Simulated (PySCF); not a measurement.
Species: C₆H₈N₂O.
Bonds: C1–C2, C2–N3 (aromatic), N3–N4 (aromatic), N4–C5 (aromatic), C5–C6, C6–C7, C7–C8, C5–O9 (aromatic), C2–O9 (aromatic), C6–C8. Hydrogens: H10, H11, H12 on C1; H13 on C6; H14, H15 on C7; H16, H17 on C8.

NICS = −σ at a ghost point: NICS(0) at the centroid of the ring atoms, NICS(1) 1 Å to either side along the normal of their mean plane, zz for the tensor component along that normal. Level: GIAO PBE0/pcSseg-1 (PySCF, non-relativistic, gas phase) on the GFN2-xTB geometry, one conformer.

Ring bond lengths (Å), with Mayer bond orders in brackets: C2–N3 1.289 (1.72), N3–N4 1.352 (1.16), N4–C5 1.294 (1.70), C5–O9 1.356 (1.04), O9–C2 1.358 (1.04); C6–C7 1.508 (0.93), C7–C8 1.490 (0.97), C8–C6 1.508 (0.93).

Problem. Give the NICS values of each ring in ppm.

Solution. 
```
          ring                                                       type  NICS(0)  NICS(1), two faces  NICS(1)zz, two faces  rms pucker (Å)  centre to ring atoms, mean (Å)
C2–N3–N4–C5–O9  5-membered ring with 2 N and O; formal bonds all aromatic     -8.7         -9.6 / -9.6         -23.6 / -23.6            0.00                            1.13
      C6–C7–C8             3-membered carbocycle; formal bonds all single    -42.6         -7.2 / -8.0         -24.4 / -23.8            0.00                            0.87
```

Problem. What can be read from them?

Solution. 
- C2–N3–N4–C5–O9: mean NICS(1)zz -23.6 ppm, shielded. The ring is flat and has no four-coordinate atom; by the NICS criterion it is aromatic.
- C6–C7–C8: mean NICS(1)zz -24.1 ppm, shielded. C6, C7, C8 have four or more neighbours, and the NICS criterion for π rings isn't applied. NICS(0) lies 35 ppm below the mean NICS(1).

Problem. And the bond-length index? HOMA takes Krygowski's 1993 parameters.

Solution. 
- C2–N3–N4–C5–O9: HOMA 0.35; the largest term is that of O9–C2, α(R − Ropt)² = 1.36.

Problem. What is the mean of the two in-plane components of NICS at the second NICS(1) probe listed for ring C2–N3–N4–C5–O9, 1 Å off the ring?

Solution. The isotropic value is a third of the trace: (3 × -9.6 − (-23.6))/2 = -2.6 ppm.

Problem. Give the inner angles of the rings and the Hirshfeld charges of the ring atoms.

Solution. 
- C2–N3–N4–C5–O9: C2 111.6° (+0.128 e), N3 107.4° (-0.163 e), N4 107.1° (-0.167 e), C5 111.6° (+0.126 e), O9 102.4° (-0.061 e); sum 540.0° against 540° for a flat convex ring.
- C6–C7–C8: C6 59.2° (-0.041 e), C7 60.4° (-0.082 e), C8 60.4° (-0.082 e); sum 180.0° against 180° for a flat convex ring.

Problem. How shielded are the nuclei of the rings and their hydrogens (means over atoms taken as equivalent)?

Solution. 
```tsv
atoms	environment	σ isotropic (ppm)	principal values of the symmetric part, first atom (ppm)
C2	substituted aromatic carbon	19.0	-70.5, 49.3, 78.1
N3	pyridine-type nitrogen	-78.7	-293.9, -92.6, 150.6
N4	pyridine-type nitrogen	-72.9	-282.2, -90.5, 154.2
C5	substituted aromatic carbon	11.7	-79.6, 39.4, 75.2
C6	benzylic-type carbon	176.1	141.5, 161.9, 225.0
C7 (×2)	three-membered-ring carbon	176.2	145.9, 174.8, 207.9
O9	furan-type oxygen	20.9	-78.0, -48.0, 188.6
H13	methine hydrogen	29.28	21.8, 27.2, 38.8
H14 (×2)	methylene hydrogen	30.65	24.9, 26.3, 40.8
H15 (×2)	methylene hydrogen	30.77	24.4, 29.1, 38.8
```

Cost: about 1.7 min of CPU time on one thread (grids of density and orbitals included); the machine was shared, so the figure is rough. This is the whole shielding run at PBE0/pcSseg-1, SCF included.

Shape of the structure used: `[CH3:1][c:2]1[n:3][n:4][c:5]([CH:6]2[CH2:7][CH2:8]2)[o:9]1`: N4–C5–C6–C7 -146°.
